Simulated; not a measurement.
Reaction (ligand exchange at the Sn–S bond): `C[S][Sn][O][SiH3]` + NH₃ → `[NH2][Sn][O][SiH3]` + CH₃SH

Calculated with an electronic-structure code (gas phase, PBE0-D4/def2-TZVP geometries, no zero-point term in ΔE). CCSD(T)/CBS is the MP2 limit (def2-TZVPP, def2-QZVPP) plus CCSD(T) − MP2 in def2-TZVPP, frozen cores. This one scheme is used for every species. DFT in def2-TZVPP. Elements past krypton have def2 core potentials. For Sn outer-core shells are correlated without core-valence functions, which leaves a few kJ/mol of doubt a bond. Each species was taken in one conformer, which may not be the lowest.

Problem. Is it downhill or uphill in electronic energy at CCSD(T)/CBS, and by how much? (An estimate is asked.)

Solution. Computed: Uphill: ΔE = +13.4 kcal/mol.

Problem. What do these levels give: PBE-QIDH, revPBE, MP2/def2-SVP, MP2/def2-TZVPP, SCS-MP2/def2-TZVPP, HF/CBS(def2)? (Best estimate.)

Solution. The program gave: PBE-QIDH 13.7, revPBE 14.3, MP2/def2-SVP 13.7, MP2/def2-TZVPP 13.6, SCS-MP2/def2-TZVPP 12.2, HF/CBS(def2) 10.5 kcal/mol.

Largest T1 diagnostic among the species: 0.016.

The D4 term adds +1.5 kcal/mol with B3LYP and +0.9 kcal/mol with PBE0; it sums over pairs of atoms, weighted by their polarisabilities, and B3LYP, whose exchange is more repulsive, gets the larger term. From BLYP to BHLYP (50 % exact exchange), in def2-TZVPP and without D4, ΔE moves by −0.9 kcal/mol.

B3LYP here is the variant with VWN-RPA as its local correlation; programs differ in this.

Wall-clock times of runs on species here (4 to 11 atoms): PBE0-D4/def2-TZVPP single point (4 runs), 0.35 to 8 s each on 2 to 4 threads, plus one NVIDIA H100 GPU for one of the runs; PBE0-D4/def2-TZVP relaxation (4 runs), 2.4 to 70 s each on 2 to 4 threads, plus one NVIDIA H100 GPU for one of the runs. They ran on various AMD EPYC, Arm Neoverse and Intel Xeon processors. The hosts and some GPUs were shared with other jobs. The program was a development build.
